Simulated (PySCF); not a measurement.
The vertical singlet excitations below were computed for one of the candidates. Method used: TDDFT CAM-B3LYP/def2-SVPD, vertical, gas phase, core orbitals frozen in the response in PySCF 2.14.0, density-fitted response routines. Geometries: GFN2-xTB, one conformer each.

| state | λ (nm) | f |
| --- | --- | --- |
| S1 | 213.3 | 0.0005 |
| S2 | 170.8 | 0.0005 |
| S3 | 170.4 | 0.018 |
| S4 | 169.2 | 0.099 |
| S5 | 167.9 | 0.010 |
| S6 | 163.3 | 0.085 |
| S7 | 162.8 | 0.013 |
| S8 | 155.5 | 0.087 |

Question: Which candidate is it?
A. `C(N[SiH2]O[SiH3])(C)=O`
B. `C=CC(=O)NC`
C. `O=C[C@@H]1[SiH2]O[Si@H]1O[SiH3]`
D. `CNC(=O)/C=C\C#N`

Answer: A. Its S1, at 5.81 eV, is the highest among the candidates; the nearest of the others has S1 at 4.95 eV. S1 is HOMO→LUMO+3 (91%). Löwdin shares by element: HOMO oxygen 64% or more, carbon 19%, nitrogen 6%; LUMO silicon 50%, oxygen 9% or more, hydrogen 8% or more (atoms not listed hold the other 33%). At the same level the other candidates give, for their lowest levels:
- `C=CC(=O)NC`: 250 nm (f 0.000); 204 nm (f 0.097); 186 nm (f 0.459); 185 nm (f 0.000); 168 nm (f 0.023); T1 4.01 eV; HOMO -8.83, LUMO 0.09 eV
- `O=C[C@@H]1[SiH2]O[Si@H]1O[SiH3]`: 281 nm (f 0.000); 195 nm (f 0.005); 186 nm (f 0.172); 181 nm (f 0.085); 171 nm (f 0.018); T1 3.88 eV; HOMO -8.89, LUMO 0.22 eV
- `CNC(=O)/C=C\C#N`: 279 nm (f 0.010); 252 nm (f 0.024); 207 nm (f 0.342); 194 nm (f 0.007); 175 nm (f 0.002); T1 3.50 eV; HOMO -9.20, LUMO -1.38 eV

Conformer computed: `[CH3:1][C:2](=[O:3])[NH:4][SiH2:5][O:6][SiH3:7]`: C1–C2–N4–Si5 180°, C2–N4–Si5–O6 180°, N4–Si5–O6–Si7 172°.
Triplets come from the Tamm–Dancoff approximation.

Timing: 4 timed runs behind this (TDDFT CAM-B3LYP/def2-SVPD; inputs of 13 to 16 atoms) needed 19 to 96 s of wall time each, on one thread of Arm Neoverse N1 or Arm Neoverse V2 (where recorded). Some hosts were shared, so the times are rough.
